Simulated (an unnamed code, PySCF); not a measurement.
Si(Cl)(F)2(NCO) (CClF2NOSi), SMILES O=C=N[Si](Cl)(F)F. Atoms are numbered in the order given.

```xyz
7

O      3.4456     0.3778     0.1940
C      2.3109     0.1202     0.1370
N      1.1420    -0.1570     0.0790
Si    -0.5239    -0.3701    -0.0146
F     -1.0389    -1.1436     1.2892
F     -0.8769    -1.2810    -1.2831
Cl    -1.4974     1.4048    -0.1707
```

Geometry optimised at B3LYP-D3(BJ)/def2-SVP. The values are those of a single conformer.

Two levels are set side by side: PBE-D3(BJ)/def2-SVP (unnamed code) and B3LYP-D3(BJ)/def2-SVP (unnamed code). Each level has its own optimised geometry; the coordinates shown are those of the second. Frequencies come from the Hessian of PySCF at each geometry. Differences are taken from unrounded values.

```
quantity                            B3LYP-D3(BJ)  PBE-D3(BJ)  PBE-D3(BJ) minus B3LYP-D3(BJ)
----------------------------------  ------------  ----------  -----------------------------
mean bond length (Å)                       1.547       1.557                          0.010
bond O1–C2 (Å)                             1.165       1.176                          0.011
bond C2–N3 (Å)                             1.203       1.212                          0.010
bond N3–Si4 (Å)                            1.682       1.691                          0.009
bond Si4–F5 (Å)                            1.601       1.613                          0.012
bond Si4–F6 (Å)                            1.601       1.613                          0.012
bond Si4–Cl7 (Å)                           2.030       2.036                          0.006
highest harmonic wavenumber (cm⁻¹)          2466        2421                            -45
mean harmonic wavenumber (cm⁻¹)              659         638                            -21
zero-point energy (kcal/mol)               14.13       13.69                          -0.45
```

GGA bonds tend to be longer and softer than those of functionals with exact exchange. Differences between two approximate levels are no errors against the true value.
